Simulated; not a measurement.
The numbers below are computed, except where a source is named.
All-electron atom: Hs XII in [Xe] 4f14 5d9 5f14 6s2 6p4 (not the ground configuration).

Code: a radial shooting solver on a logarithmic mesh with Libxc functionals. Model: non-relativistic Kohn-Sham, PBE, spin-polarised, spherical densities, point nucleus; open shells are filled with parallel spins first (spin-orbit coupling, left out, can overturn this in heavy ions); relativity is left out, which matters for an element this heavy.

Energy parts (hartree):
| part | energy |
|---|---|
| total | -37519.7351 |
| kinetic | 37513.7337 |
| electron-nucleus | -88350.8523 |
| Hartree | 13876.9726 |
| exchange-correlation | -559.5890 |

Orbitals (lengths in bohr, moments of r in powers of bohr; r(max) is where P^2 peaks):
orbital	occ.	eigenvalue (hartree)	r(max)	<1/r>	<r^4>
1s up	1	-5157.181	0.009292	107.4	1.716e-07
1s down	1	-5157.175	0.009292	107.4	1.716e-07
2s up	1	-929.6129	0.05005	25.65	0.00002616
2s down	1	-929.5960	0.05005	25.65	0.00002616
2p up	3	-904.4120	0.03866	25.71	0.00001606
2p down	3	-904.3961	0.03866	25.71	0.00001606
3s up	1	-251.9387	0.1339	10.25	0.0008003
3s down	1	-251.9294	0.1339	10.25	0.0008002
3p up	3	-239.1594	0.1251	10.22	0.0006829
3p down	3	-239.1496	0.1251	10.22	0.0006829
3d up	5	-215.2761	0.09682	10.19	0.0004213
3d down	5	-215.2630	0.09682	10.19	0.0004213
4s up	1	-74.05696	0.2861	4.794	0.01375
4s down	1	-74.04357	0.2861	4.794	0.01375
4p up	3	-67.82135	0.2816	4.727	0.01367
4p down	3	-67.80668	0.2816	4.727	0.01367
4d up	5	-56.10831	0.2675	4.600	0.01308
4d down	5	-56.09134	0.2675	4.600	0.01307
4f up	7	-39.62156	0.2203	4.415	0.01083
4f down	7	-39.60512	0.2203	4.416	0.01082
5s up	1	-22.17866	0.5635	2.348	0.2003
5s down	1	-22.12813	0.5636	2.348	0.2001
5p up	3	-19.49637	0.5732	2.266	0.2267
5p down	3	-19.44570	0.5732	2.266	0.2264
5d up	5	-14.64283	0.5942	2.090	0.3035
5d down	4	-14.59127	0.5943	2.090	0.3025
5f up	7	-8.50507	0.6412	1.754	0.6140
5f down	7	-8.44858	0.6411	1.758	0.6075
6s up	1	-8.13022	1.122	1.117	3.107
6s down	1	-8.03763	1.120	1.118	3.119
6p up	3	-7.17856	1.181	1.049	3.941
6p down	1	-7.08566	1.180	1.048	3.978

The highest occupied level is 6p down at -192.81 eV. Virial ratio -V/T = 2.00016.

Run time: the calculation behind this took 0.19 s of wall time on one thread (processor not recorded).
